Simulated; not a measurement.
`C#C[SiH2]S` + `CC(C)C` → `C#CC(C)(C)C` + `[SiH3]S`  (formal exchange of groups at a C–Si bond)

Program: an electronic-structure code. Geometries: PBE0-D4/def2-TZVP. ΔE: electronic, gas phase. CCSD(T)/CBS adds triple-zeta CCSD(T) − MP2 to the extrapolated MP2 energy (def2 sets, frozen cores). DFT in def2-TZVPP. B3LYP here is the variant with VWN-RPA as its local correlation; programs differ in this. HSE06 is defined as in plane-wave codes. One conformer a species, not always the lowest.

```json
{"level": "r2SCAN-D4", "ΔE (kJ/mol)": "50.8", "difference from CCSD(T)/CBS": "0.8"}
{"level": "r2SCANh-D4", "ΔE (kJ/mol)": "50.3", "difference from CCSD(T)/CBS": "0.3"}
{"level": "r2SCAN0-D4", "ΔE (kJ/mol)": "49.4", "difference from CCSD(T)/CBS": "-0.6"}
{"level": "ωB97X-V", "ΔE (kJ/mol)": "45.8", "difference from CCSD(T)/CBS": "-4.2"}
{"level": "PBE0", "ΔE (kJ/mol)": "49.7", "difference from CCSD(T)/CBS": "-0.3"}
{"level": "B3LYP", "ΔE (kJ/mol)": "54.8", "difference from CCSD(T)/CBS": "4.8"}
{"level": "HSE06", "ΔE (kJ/mol)": "49.9", "difference from CCSD(T)/CBS": "-0.1"}
{"level": "BHLYP", "ΔE (kJ/mol)": "53.3", "difference from CCSD(T)/CBS": "3.3"}
{"level": "MP2/def2-SVP", "ΔE (kJ/mol)": "36.0", "difference from CCSD(T)/CBS": "-14.0"}
{"level": "CCSD/def2-SVP", "ΔE (kJ/mol)": "38.1", "difference from CCSD(T)/CBS": "-11.9"}
{"level": "MP2/def2-TZVPP", "ΔE (kJ/mol)": "45.7", "difference from CCSD(T)/CBS": "-4.3"}
{"level": "SCS-MP2/def2-TZVPP", "ΔE (kJ/mol)": "47.5", "difference from CCSD(T)/CBS": "-2.5"}
{"level": "CCSD/def2-TZVPP", "ΔE (kJ/mol)": "48.6", "difference from CCSD(T)/CBS": "-1.4"}
{"level": "MP2/def2-QZVPP", "ΔE (kJ/mol)": "47.1", "difference from CCSD(T)/CBS": "-2.9"}
{"level": "HF/CBS(def2)", "ΔE (kJ/mol)": "54.0", "difference from CCSD(T)/CBS": "4.0"}
{"level": "MP2/CBS(def2)", "ΔE (kJ/mol)": "48.1", "difference from CCSD(T)/CBS": "-1.9"}
{"level": "CCSD(T)/CBS", "ΔE (kJ/mol)": "50.0", "difference from CCSD(T)/CBS": "0"}
```

Largest T1 diagnostic among the species: 0.012.

In def2-TZVPP, CCSD(T) changes the Hartree–Fock value by −6.5 kJ/mol (the triples alone add −1.1 kJ/mol) and MP2 changes it by −8.3 kJ/mol. The D4 term adds −4.4 kJ/mol with B3LYP and −2.6 kJ/mol with PBE0; it sums over pairs of atoms, weighted by their polarisabilities, and B3LYP, whose exchange is more repulsive, gets the larger term.

CCSD(T)/CBS has its own doubt, a few kJ/mol and more with outer-core shells, so smaller differences from it don't rank the levels.

Wall-clock times of runs on species here (6 to 16 atoms): CCSD(T)/def2-SVP single point (4 runs), 0.45 to 3.9 s each on 2 to 4 threads, plus one NVIDIA H100 GPU for one of the runs; r2SCAN-D4/def2-TZVPP single point (4 runs), 2.1 to 6.5 s each on 2 to 4 threads, plus one NVIDIA H100 GPU for one of the runs; PBE0-D4/def2-TZVP relaxation (4 runs), 7 to 22 s each on 2 to 4 threads, plus one NVIDIA H100 GPU for one of the runs; PBE0-D4/def2-TZVP vibrational analysis (4 runs), 28 s to 2.8 min each on 2 to 4 threads, plus one NVIDIA H100 GPU for one of the runs. They ran on various AMD EPYC, Arm Neoverse and Intel Xeon processors (where recorded). Some hosts and some GPUs were shared, and the program was a development build.
